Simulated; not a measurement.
`N[SiH](Cl)[AlH][OH]`. Total charge 0; spin multiplicity 1.

```xyz
10

N    -0.450    0.740   -1.622
Si    0.314   -0.610   -0.909
Cl    2.414   -0.600   -1.058
Al   -0.110   -0.591    1.498
O    -0.507    0.969    2.045
H    -0.441    0.887   -2.619
H    -0.494    1.611   -1.118
H    -0.073   -1.803   -1.704
H    -0.001   -1.797    2.524
H    -0.653    1.194    2.962
```

Problem. List the harmonic frequencies (cm⁻¹, unscaled) at PBE0-D4/def2-TZVP. (Estimate.)

Solution. The program gave: 44, 70, 90, 213, 245, 331, 361, 388, 432, 477, 497, 572, 684, 694, 814, 848, 882, 919, 1583, 1914, 2214, 3593, 3690, 3950.

Problem. Is this a minimum?

Solution. Yes, all 24 modes are real.

Problem. Give the ideal-gas thermochemistry at 298.15 K and 1 bar (rigid rotor, harmonic oscillator; point group C1, symmetry number 1).

Solution. Zero-point energy 152.5 kJ/mol; H(298) − E = 177.9 kJ/mol; entropy 389.5 J/(mol·K), of which translation 169.1, rotation 119.4, vibration 100.9; G(298) − E = 61.8 kJ/mol. Modes under 100 cm⁻¹ are hindered rotations or soft bends, so the harmonic entropy is rough.

Problem. And at 400, 500, 600, 800 and 1000 K?

Solution. 
| T (K) | H − E (kJ/mol) | S (J/mol/K) | G − E (kJ/mol) |
| --- | --- | --- | --- |
| 400 | 192.2 | 430.5 | 20.0 |
| 500 | 207.7 | 465.1 | -24.8 |
| 600 | 224.3 | 495.3 | -72.9 |
| 800 | 259.8 | 546.2 | -177.2 |
| 1000 | 297.4 | 588.2 | -290.8 |

Wall times of runs on this molecule (10 atoms): PBE0-D4/def2-TZVP relaxation, 46 s; PBE0-D4/def2-TZVP vibrational analysis, 2.5 min. They ran on 4 threads of Intel Xeon at 2.8 GHz. The hosts were shared with other jobs. The program was a development build.
